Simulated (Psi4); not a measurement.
C₄H₁₂Cl₂In₂, singlet, at a GFN2-xTB geometry (such geometries of metal compounds can be far from the true shape) (all electrons, no relativity); PBE0/3-21G in Psi4.

Input for Psi4:
```
memory 2 GB

molecule {
0 1
  In    1.89096185   -0.00488141    0.01005390
  In   -1.88991289    0.00471169   -0.00913593
  Cl    0.00410122    1.69139613   -0.00408697
  C     2.47677486   -0.00824460    2.15225982
  H     2.94577769   -0.95734626    2.40256904
  H     1.57316766    0.12374686    2.74483768
  H     3.16930646    0.80615790    2.35207604
  C     2.50488766   -0.00435761   -2.12423975
  H     3.15169461   -0.85501649   -2.32650427
  H     3.03131128    0.91905587   -2.35557973
  H     1.60312686   -0.07573299   -2.72994236
  Cl   -0.00379857   -1.69197759   -0.00280492
  C    -2.49776464    0.01219372    2.12694905
  H    -3.20867488   -0.78853406    2.31713529
  H    -2.95032858    0.96996773    2.37470186
  H    -1.60349268   -0.13934638    2.72897735
  C    -2.48952997    0.00220526   -2.14725077
  H    -3.01495375   -0.92128757   -2.38064291
  H    -1.58452721    0.07296042   -2.74812521
  H    -3.13515913    0.85279603   -2.35363062
}

set basis 3-21g
set scf_type pk

energy('pbe0')
print_variables()
```

The log (banner, timings and long lists left out):

```
   => Loading Basis Set <=

    Name: 3-21G
    Role: ORBITAL
    Keyword: BASIS

         ---------------------------------------------------------
                                   SCF
               by Justin Turney, Rob Parrish, Andy Simmonett
                          and Daniel G. A. Smith
                              RKS Reference
         ---------------------------------------------------------

  ==> Geometry <==

    Molecular point group: c1
    Full point group: C1

    Geometry (in Angstrom), charge = 0, multiplicity = 1:

       Center              X                  Y                   Z               Mass
    ------------   -----------------  -----------------  -----------------  -----------------
         IN           1.890849027120    -0.004851412989     0.010100666318   114.903878776000
         IN          -1.890025712880     0.004741687011    -0.009089163682   114.903878776000
         CL           0.003988397120     1.691426127011    -0.004040203682    34.968852682000
         C            2.476662037120    -0.008214602989     2.152306586318    12.000000000000
         H            2.945664867120    -0.957316262989     2.402615806318     1.007825032230
         H            1.573054837120     0.123776857011     2.744884446318     1.007825032230
         H            3.169193637120     0.806187897011     2.352122806318     1.007825032230
         C            2.504774837120    -0.004327612989    -2.124192983682    12.000000000000
         H            3.151581787120    -0.854986492989    -2.326457503682     1.007825032230
         H            3.031198457120     0.919085867011    -2.355532963682     1.007825032230
         H            1.603014037120    -0.075702992989    -2.729895593682     1.007825032230
         CL          -0.003911392880    -1.691947592989    -0.002758153682    34.968852682000
         C           -2.497877462880     0.012223717011     2.126995816318    12.000000000000
         H           -3.208787702880    -0.788504062989     2.317182056318     1.007825032230
         H           -2.950441402880     0.969997727011     2.374748626318     1.007825032230
         H           -1.603605502880    -0.139316382989     2.729024116318     1.007825032230
         C           -2.489642792880     0.002235257011    -2.147204003682    12.000000000000
         H           -3.015066572880    -0.921257572989    -2.380596143682     1.007825032230
         H           -1.584640032880     0.072990417011    -2.748078443682     1.007825032230
         H           -3.135271952880     0.852826027011    -2.353583853682     1.007825032230

  Running in c1 symmetry.

  Rotational constants: A =      0.03365  B =      0.01193  C =      0.01124 [cm^-1]
  Rotational constants: A =   1008.89523  B =    357.77973  C =    336.82608 [MHz]
  Nuclear repulsion = 1914.627225512109135

  Charge       = 0
  Multiplicity = 1
  Electrons    = 168
  Nalpha       = 84
  Nbeta        = 84

  ==> Algorithm <==

  SCF Algorithm Type is PK.
  DIIS enabled.
  MOM disabled.
  Fractional occupation disabled.
  Guess Type is SAD.
  Energy threshold   = 1.00e-06
  Density threshold  = 1.00e-06
  Integral threshold = 1.00e-12

  ==> Primary Basis <==

  Basis Set: 3-21G
    Blend: 3-21G
    Number of shells: 84
    Number of basis functions: 152
    Number of Cartesian functions: 152
    Spherical Harmonics?: false
    Max angular momentum: 2

  ==> DFT Potential <==

   => LibXC <=

    Version 7.1.2
    S. Lehtola, C. Steigemann, M. J. T. Oliveira, and M. A. L. Marques,  SoftwareX 7, 1–5 (2018) (10.1016/j.softx.2017.11.002)

   => Composite Functional: PBE0 <=

    PBE0 Hyb-GGA Exchange-Correlation Functional

    C. Adamo and V. Barone,  J. Chem. Phys. 110, 6158 (1999) (10.1063/1.478522)
    M. Ernzerhof and G. E. Scuseria,  J. Chem. Phys. 110, 5029 (1999) (10.1063/1.478401)

    Deriv               =              1
    GGA                 =           TRUE
    Meta                =          FALSE

[...]

  Using in-core PK algorithm.
   Calculation information:
      Number of atoms:                  20
      Number of AO shells:              84
      Number of primitives:            168
      Number of atomic orbitals:       152
      Number of basis functions:       152

      Integral cutoff                 1.00e-12
      Number of threads:                 1

  Performing in-core PK
  Using 135222012 doubles for integral storage.
  We computed 3129656 shell quartets total.
  Whereas there are 6374235 unique shell quartets.

  ==> DiskJK: Disk-Based J/K Matrices <==

    J tasked:                  Yes
    K tasked:                  Yes
    wK tasked:                  No
    Schwarz Cutoff:          1E-12

  Minimum eigenvalue in the overlap matrix is 1.2724701616E-03.
  Reciprocal condition number of the overlap matrix is 2.6693288010E-04.
    Using symmetric orthogonalization.

  ==> Pre-Iterations <==

  SCF Guess: Superposition of Atomic Densities via on-the-fly atomic UHF (no occupation information).

   -------------------------
    Irrep   Nso     Nmo
   -------------------------
     A        152     152
   -------------------------
    Total     152     152
   -------------------------

  ==> Iterations <==

                        Total Energy        Delta E     RMS |[F,P]|

   @RKS iter SAD: -12500.24279375434890   -1.25002e+04   0.00000e+00
   @RKS iter   1: -12507.95633019793604   -7.71354e+00   8.50322e-03 DIIS/ADIIS
   @RKS iter   2: -12508.55383739737408   -5.97507e-01   4.85458e-03 DIIS/ADIIS
   @RKS iter   3: -12508.84226604340074   -2.88429e-01   1.59426e-03 DIIS/ADIIS
   @RKS iter   4: -12508.87218653461241   -2.99205e-02   3.33733e-04 DIIS/ADIIS
   @RKS iter   5: -12508.87384704967917   -1.66052e-03   5.87071e-05 DIIS
   @RKS iter   6: -12508.87389230417466   -4.52545e-05   1.33867e-05 DIIS
   @RKS iter   7: -12508.87389493224509   -2.62807e-06   7.72790e-07 DIIS
   @RKS iter   8: -12508.87389494588024   -1.36351e-08   1.95924e-07 DIIS
  Energy and wave function converged.

  ==> Post-Iterations <==

   Electrons on quadrature grid:
      Ntotal   =  167.9998830833 ; deviation = -1.169e-04

    Orbital Energies [Eh]
    ---------------------

    Doubly Occupied:

[...]
    Virtual:

[...]
    Final Occupation by Irrep:
              A
    DOCC [    84 ]
    NA   [    84 ]
    NB   [    84 ]

  @RKS Final Energy: -12508.87389494588024

   => Energetics <=

    Nuclear Repulsion Energy =           1914.6272255121091348
    One-Electron Energy =              -21091.4106649235363875
    Two-Electron Energy =                6964.5537576233800792
    DFT Exchange-Correlation Energy =    -296.6442131578327803
    Empirical Dispersion Energy =           0.0000000000000000
    VV10 Nonlocal Energy =                  0.0000000000000000
    Total Energy =                     -12508.8738949458820571

Computation Completed

Properties will be evaluated at   0.000000,   0.000000,   0.000000 [a0]

Properties computed using the SCF density matrix

 Multipole Moments:

 ------------------------------------------------------------------------------------
     Multipole            Electronic (a.u.)      Nuclear  (a.u.)        Total (a.u.)
 ------------------------------------------------------------------------------------

 L = 1.  Multiply by 2.5417464519 to convert [e a0] to [Debye]
 Dipole X            :          0.0399737           -0.0358186            0.0041551
 Dipole Y            :         -0.0089792            0.0095244            0.0005451
 Dipole Z            :         -0.0103084            0.0148483            0.0045399
 Magnitude           :                                                    0.0061784

 ------------------------------------------------------------------------------------

  Variable Map:
  ----------------------------------------------------------------------------
[...]
  Array Variable Map:
  ----------------------------------------------------------------------------
[...]
[...]
```
